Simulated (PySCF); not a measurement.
Ga(F)2(Cl)(OH2) (ClF2GaH2O), SMILES O.[F][Ga]([F])[Cl] (of its parts, which are bonded in the computed structure), neutral, multiplicity 1.

Coordinates come from a r2SCAN-D4/def2-SVP optimisation. The structure was generated by enumeration; whether it is a known compound was not checked.

These are ωB97X/def2-TZVP (PySCF) values and carry that method's errors.

Symmetry labels are those of the subgroup Cs that the program uses (full group Cs).

Computed valence orbital energies around the gap with their symmetry:
```csv
orbital,symmetry,energy (eV)
HOMO−7,A",-14.64
HOMO−6,A',-14.24
HOMO−5,A",-13.63
HOMO−4,A',-13.55
HOMO−3,A",-13.43
HOMO−2,A',-12.91
HOMO−1,A',-11.84
HOMO,A",-11.74
LUMO,A',1.05
LUMO+1,A',2.22
LUMO+2,A',3.71
LUMO+3,A",3.72
```
